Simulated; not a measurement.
A set of 12 reactions (ligand exchange), with CCSD(T)/CBS values in kJ/mol:

```tsv
reaction	ΔE
`[OH][InH][F]` + HI → `[F][InH][I]` + H₂O	-121.5
`C[CH2][AlH][OH]` + H₂Se → `C[CH2][AlH][SeH]` + H₂O	4.7
`C[CH2][ZnH]` + NH₃ → `[NH2][ZnH]` + `CC`	-52.7
`P[PH][GaH2]` + `C=N` → `C=[N][GaH2]` + `PP`	25.2
`C[SiH]([SiH3])BN` + `OC[SiH2]O` → `OC[SiH2]O[SiH3]` + `C[SiH2]BN`	-103.7
`N[SiH2][SiH2][SeH]` + H–F → `N[SiH2][SiH2]F` + H₂Se	-47.9
`[NH2][Sc]([OH])[Cl]` + HCl → `[OH][Sc]([Cl])[Cl]` + NH₃	-110.3
`O[Si](O)(O)N[Si](O)(O)O` + H₂Se → `O[Si](O)(O)[SeH]` + `N[Si](O)(O)O`	27.7
`CNC[SiH2]Cl` + `S[SiH](Cl)Cl` → `Cl[SiH2]S[SiH](Cl)Cl` + `CNC`	-76.2
`C=C[SiH2]S[SiH](Cl)Cl` + H₂S → `C=C[SiH2]S` + `S[SiH](Cl)Cl`	13.0
`C=C[SiH2]S[SiH](Cl)Cl` + CH₃OH → `CO[SiH](Cl)Cl` + `C=C[SiH2]S`	-44.4
`BOB[SiH3]` + `O[Si](O)(F)Cl` → `O[Si](F)(Cl)O[SiH3]` + `BOB`	-128.0
```

Computed with an electronic-structure code on PBE0-D4/def2-TZVP structures; ΔE is electronic, products minus reactants. CBS: MP2 limit from def2 TZ/QZ plus the TZ coupled-cluster correction, frozen cores. This one scheme is used for every species. Functionals use def2-TZVPP. B3LYP here is the variant with VWN-RPA as its local correlation; programs differ in this. def2 core potentials past Kr. For Ga, I, In, Sc, Se outer-core shells are correlated without core-valence functions, which leaves a few kJ/mol of doubt a bond. Scalar relativity is left out up to krypton. One conformer a species, not always the lowest.

Give the mean, mean absolute and largest difference (level minus CCSD(T)/CBS, kJ/mol) for: PBE-D4, r2SCAN-D4, PBE0-D4, ωB97X-V, r2SCAN, PBE0, B3LYP, MP2/def2-TZVPP, SCS-MP2/def2-TZVPP, CCSD/def2-TZVPP, CCSD(T)/def2-TZVPP, SCS-MP2/def2-QZVPP, HF/CBS(def2), CCSD/CBS(def2). (An estimate is asked.)

The program gave:
```csv
level,mean,mean absolute,largest
PBE-D4,7.0,8.6,30.8
r2SCAN-D4,0.9,3.6,10.0
PBE0-D4,4.0,6.5,19.9
ωB97X-V,0.0,4.1,-10.6
r2SCAN,0.1,4.7,10.0
PBE0,1.7,5.7,20.0
B3LYP,-4.1,9.3,-21.2
MP2/def2-TZVPP,-0.6,2.6,-7.2
SCS-MP2/def2-TZVPP,-2.8,5.9,-13.0
CCSD/def2-TZVPP,-1.2,5.5,-9.9
CCSD(T)/def2-TZVPP,1.0,3.6,8.6
SCS-MP2/def2-QZVPP,-3.6,5.1,-13.5
HF/CBS(def2),-16.3,20.1,-36.6
CCSD/CBS(def2),-2.2,2.8,-5.3
```

The largest T1 diagnostic in the set is 0.017, for `[OH][InH][F]` (customary mark 0.02).

CCSD(T)/CBS is a level of theory with its own doubt, and the functionals carry their triple-zeta basis error, so these figures describe this set and don't rank the functionals.

Wall times of runs on species here (2 to 16 atoms): PBE-D4/def2-TZVPP single point (41 runs), 0.2 to 13 s each on 2 to 4 threads, plus one NVIDIA H100 GPU for 4 of the runs; wB97X-V/def2-TZVPP single point (41 runs), 0.4 to 15 s each on 2 to 4 threads, plus one NVIDIA H100 GPU for 4 of the runs; PBE0-D4/def2-TZVP relaxation (41 runs), 0.6 s to 1.8 min each on 2 to 4 threads, plus one NVIDIA H100 GPU for 5 of the runs; PBE0-D4/def2-TZVP vibrational analysis (32 runs), 0.8 s to 4.1 min each on 2 to 4 threads, plus one NVIDIA H100 GPU for one of the runs. They ran on various AMD EPYC, Arm Neoverse and Intel Xeon processors (where recorded). Some hosts and some GPUs were shared, and the program was a development build.
